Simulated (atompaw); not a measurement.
## PBE PAW (atompaw) dataset for W, non-relativistic all-electron reference.

atompaw 4.2.0.5 input, output lines left out:

```
W 74
GGA-PBE loggrid 2001 logderivrange -7 5 301
6 6 5 4 0 0
6 1 0
5 2 4
0 0 0
c
c
c
c
v
v
c
c
c
v
v
c
c
v
c
2
2.30 2.10 2.15 1.20
n
n
y
1.25
n
bloechl sinc
3 0 troulliermartins
```

All-electron outer shells of the reference configuration (PBE, non-relativistic, ld1.x):

```tsv
shell	level (eV)	outermost node (bohr)	outermost maximum (bohr)
4d	-241.75	0.22	0.45
5s	-65.03	0.58	1.05
4f	-41.90	–	0.42
5p	-40.76	0.59	1.13
5d	-5.80	0.63	1.47
6s	-4.75	1.41	2.95
6p	-1.49	1.59	3.84
```

Results:

```json
{"Cutoffs needed": "50 Ry and 70 Ry (the cutoffs (Ry, on a coarse ladder) from which the occupation-weighted sum of valence levels, in a spherical-Bessel basis at the reference potential, stays within 10 and 1 mRy of its value at 400 Ry)", "Ghost test": "no extra level below or beside the all-electron valence levels (s, p, d, f tested) (spherical-Bessel basis up to 400 Ry, 20 bohr box)", "Lowest eigenvalue of the overlap operator": "0.31 (s channel)", "Overlap eigenvalues printed by atompaw (projector basis)": "0.0578, 0.1, 0.337, 1.51, 4.8, 10.8", "Share of each valence orbital outside the PAW sphere": "5s 1 %, 6s 86 %, 5p 3 %, 6p 96 %, 5d 29 %"}
```

Generation and tests took about 1.6 s on one core of a shared server CPU.
